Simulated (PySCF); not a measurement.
## Steps of a relaxation of [Eu(CH3)3]−

[Eu(CH3)3]− (singlet in the valence; each metal's 4f electrons, 7 of them, lie in its core potential, out of spins and levels; a saddle point, relaxed within its symmetry). PySCF 2.14.0, RKS PBE0, Eu lcecp-0-SVP with ECP53, C def2-SVP, H def2-SVP; non-relativistic Hamiltonian with scalar-relativistic core potentials where named; density fitting; no spin-orbit coupling. Origin of the start: template. Columns: position (Å) and force (eV/Å). Energies are counted from the last step; some of the 8 steps are shown. Forces carry noise of the integration grid, about 0.01 to 0.03 eV/Å.

Run from Python with OMP_NUM_THREADS=2. Where DIIS fails, smearing, a level shift and second-order steps follow.
It took 43 s on 2 threads of Arm Neoverse V1 (shared host), from the converged density of the start.

```xyz
13
step 0  E = 0.241 eV
Eu    0.0000    0.0000    0.0000     0.00    0.00    0.00
C     2.6267    0.0000    0.0000    -0.85   -0.06    0.00
H     2.9900    0.5138   -0.8900     0.46    0.28   -0.42
H     2.9900    0.5138    0.8900     0.46    0.28    0.42
H     2.9900   -1.0277    0.0000     0.45   -0.51    0.00
C    -1.3134    2.2748    0.0000     0.48   -0.70    0.00
H    -1.9400    2.3325   -0.8900    -0.48    0.26   -0.42
H    -1.9400    2.3325    0.8900    -0.48    0.26    0.42
H    -0.6050    3.1033    0.0000     0.21    0.64    0.00
C    -1.3134   -2.2748    0.0000     0.37    0.76    0.00
H    -1.0500   -2.8464   -0.8900     0.01   -0.54   -0.42
H    -1.0500   -2.8464    0.8900     0.01   -0.54    0.42
H    -2.3850   -2.0756    0.0000    -0.66   -0.14    0.00
```

```xyz
13
step 2  E = 0.044 eV
Eu    0.0000    0.0000    0.0000     0.00    0.00    0.00
C     2.6452   -0.0042    0.0000     0.28    0.02    0.00
H     3.0846    0.5175   -0.8867     0.02   -0.11    0.15
H     3.0846    0.5175    0.8867     0.02   -0.11   -0.15
H     3.0854   -1.0317    0.0000     0.04    0.19    0.00
C    -1.3190    2.2929    0.0000    -0.16    0.23    0.00
H    -1.9905    2.4125   -0.8867     0.08    0.07    0.15
H    -1.9905    2.4125    0.8867     0.08    0.07   -0.15
H    -0.6492    3.1879    0.0000    -0.18   -0.07    0.00
C    -1.3263   -2.2887    0.0000    -0.13   -0.25    0.00
H    -1.0941   -2.9301   -0.8867    -0.10    0.04    0.15
H    -1.0941   -2.9301    0.8867    -0.10    0.04   -0.15
H    -2.4362   -2.1562    0.0000     0.15   -0.13    0.00
```

```xyz
13
step 5  E = 0.001 eV
Eu    0.0000    0.0000    0.0000     0.00    0.00    0.00
C     2.7012   -0.0045    0.0000     0.04   -0.01    0.00
H     3.1580    0.5087   -0.8761     0.00    0.02   -0.03
H     3.1580    0.5087    0.8761     0.00    0.02    0.03
H     3.1651   -1.0158    0.0000     0.00   -0.04    0.00
C    -1.3467    2.3415    0.0000    -0.01    0.04    0.00
H    -2.0196    2.4806   -0.8761    -0.02   -0.01   -0.03
H    -2.0196    2.4806    0.8761    -0.02   -0.01    0.03
H    -0.7028    3.2490    0.0000     0.03    0.02    0.00
C    -1.3545   -2.3371    0.0000    -0.03   -0.03    0.00
H    -1.1385   -2.9893   -0.8761     0.02   -0.01   -0.03
H    -1.1385   -2.9893    0.8761     0.02   -0.01    0.03
H    -2.4623   -2.2332    0.0000    -0.03    0.02    0.00
```

Question: Where does the relaxation end?

Answer: It converges at step 7 in C3h:
```xyz
13
step 7  E = 0
Eu    0.0000    0.0000    0.0000
C     2.7087   -0.0052    0.0000
H     3.1610    0.5100   -0.8780
H     3.1610    0.5100    0.8780
H     3.1698   -1.0184    0.0000
C    -1.3499    2.3484    0.0000
H    -2.0221    2.4825   -0.8780
H    -2.0221    2.4825    0.8780
H    -0.7030    3.2543    0.0000
C    -1.3588   -2.3432    0.0000
H    -1.1388   -2.9925   -0.8780
H    -1.1388   -2.9925    0.8780
H    -2.4668   -2.2360    0.0000
```

Question: How did the contacts change?

Answer: 
| contact | start (Å) | end (Å) |
| --- | --- | --- |
| Eu1–C2 (CH3) | 2.627 | 2.709 |
| Eu1–C6 (CH3) | 2.627 | 2.709 |
| Eu1–C10 (CH3) | 2.627 | 2.709 |


An lcecp potential fixes the number of 4f electrons, so in runs with it no electron can move into or out of that shell.
